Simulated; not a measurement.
Results of a calculation; reference values are marked as such.
All-electron atom: Sb XXXV in [Ne] 3s2 3p5. Code: a radial shooting solver on a logarithmic mesh with Libxc functionals. Model: Dirac Kohn-Sham, PBE, spin-unpolarised, spherical densities, finite nucleus; open shells fill j = l - 1/2 first; Fermi nuclear charge, rms radius 4.6802 fm.

Normalised radial functions P(r) = r R(r) (large component), r in bohr:

```
   r/bohr * 1s1/2, o 3s1/2, + 3p1/2 (the largest magnitude, 5.16, reaches the edge; | marks zero, & curves that meet)
 0.001523                             +o    *
 0.002114                             +o      *
 0.002935                             + o        *
 0.004074                             + o           *
 0.005656                             +  o             *
 0.007851                             |+ o                 *
   0.0109                             |+  o                   *
  0.01513                             | + o                      *
    0.021                             |  &                       *
  0.02916                             | o +                   *
  0.04047                            o|     +            *
  0.05618                         o   |     +     *
  0.07799                       o     |    *+
   0.1083                        o    | &
   0.1503                         +   *o
   0.2086                    +        *       o
   0.2896                  +          *          o
   0.4021                      +      *       o
   0.5582                           + *  o
   0.7748                             &
```

1s1/2: eigenvalue -32126 eV, 0 radial nodes, <r> = 0.0284 bohr, 90 % of the charge inside 0.0511 bohr. 3s1/2: eigenvalue -2397.3 eV, 2 radial nodes at r = 0.0357, 0.145 bohr, <r> = 0.299 bohr, 90 % of the charge inside 0.435 bohr. 3p1/2: eigenvalue -2294.7 eV, 1 radial node at r = 0.125 bohr, <r> = 0.286 bohr, 90 % of the charge inside 0.424 bohr.

Timing: the run behind this took 0.05 s of wall time on one thread (processor not recorded).
